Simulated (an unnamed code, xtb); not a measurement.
PBE against PBE0 for CH6F2Si2 (SMILES F[SiH](F)C[SiH3]), multiplicity 1. Each level is taken at its own relaxed geometries (xtb for GFN2-xTB; the unnamed code for the rest; where no basis is named, def2-TZVP; DFT functionals carry a dispersion term only where D3 is named).

The structure compared is the lowest at PBE0 among those that both levels reach and that pass the checks made (modes over 15 cm⁻¹, clear bonding, no singlet with degenerate open orbitals and, where defined, T1 under 0.022 for singlets or 0.03 for open shells and <S²> within 0.1 of the pure value). Its geometry at PBE0:

```xyz
11

F      2.1137     0.2563    -1.0389
Si     1.3920     0.7055     0.3050
F      0.8843     2.1963     0.0847
C     -0.0395    -0.3977     0.6435
Si    -1.3791    -0.4825    -0.6759
H      2.4154     0.7380     1.3686
H     -0.5000    -0.0748     1.5845
H      0.3462    -1.4102     0.8111
H     -2.4497    -1.4157    -0.2362
H     -1.9736     0.8609    -0.8912
H     -0.8096    -0.9760    -1.9552
```
Charge 0, spin multiplicity 1.

| quantity | GFN2-xTB | PBE | PBE0 | PBE − PBE0 |
|---|---|---|---|---|
| mean C–H bond (Å) | 1.090 | 1.103 | 1.096 | +0.007 |
| mean C–Si bond (Å) | 1.896 | 1.873 | 1.860 | +0.012 |
| mean F–Si bond (Å) | 1.601 | 1.610 | 1.590 | +0.019 |
| mean Si–H bond (Å) | 1.459 | 1.492 | 1.483 | +0.009 |
| highest mode (cm⁻¹) | 2994 | 3024 | 3106 | -81 |
| harmonic zero-point energy (kcal/mol) | 40.50 | 40.71 | 42.03 | -1.31 |

The ab initio and DFT runs are restricted. Only some starts were tried; other isomers or loose complexes may lie lower. Modes are matched by rank, not by symmetry. 

PBE0 is itself an approximate functional, so these are differences between two approximations. Differences are taken before rounding.
Bonds are judged by distance (1.2 times the sum of covalent radii, 1.32 for bridging hydrogen, 1.5 where pieces are held stiffly; atoms across a flat four-ring of two O, N, S or halogen bridges, and doubly bridged s-block atoms, are not joined).
